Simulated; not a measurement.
Q: Spin polarisation of the 4p2 shell in the bromine ion Br3+. Start: [Ar] 3d10 4s2 4p(up 1, down 1); electrons of 4p are moved from spin down to spin up, other shells keep equal spins. Method: scalar-relativistic Kohn-Sham, LDA (Slater exchange, Perdew-Wang correlation), spin-polarised, spherical densities, finite nucleus; Fermi nuclear charge, rms radius of each element as measured or else 0.836 A^(1/3) + 0.57 fm; computed with a radial shooting solver on a logarithmic mesh with Libxc functionals. Estimate the energy gained and the exchange splitting at a moment of 2 Bohr magnetons.

A: At moment 2 the spin-polarisation energy is -1.046 eV and the 4p exchange splitting 2.126 eV, that is 1.063 eV per Bohr magneton; E = -I m^2/4 would give I = 1.046 eV.

Run times: of two timed runs behind this, the shorter needed 0.14 s of wall time and the longer 0.15 s, on one thread (processor not recorded).
